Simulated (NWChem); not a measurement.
```tsv
	SMILES	formula	geometry optimised at
A	C(#C)B	C2H3B	PBE0/def2-SVP
B	C[O][PbH]	CH4OPb, singlet	PBE0/def2-SVP
C	[F][PbH]	PbHF, singlet	PBE0-D3(BJ)/def2-TZVP
D	Br[Si]F	SiBrF, singlet	B3LYP/6-31G* (spherical d)
```

### Question
Rank by dipole moment, lowest first, as NWChem gives it at LC-BLYP (range parameter 0.33 per bohr)/def2-SVP; def2 core potentials past Kr. Flexible species stand in one conformer each, which need not be the lowest.

### Answer
A (0.99 D), D (1.35 D), B (1.74 D), C (3.37 D)
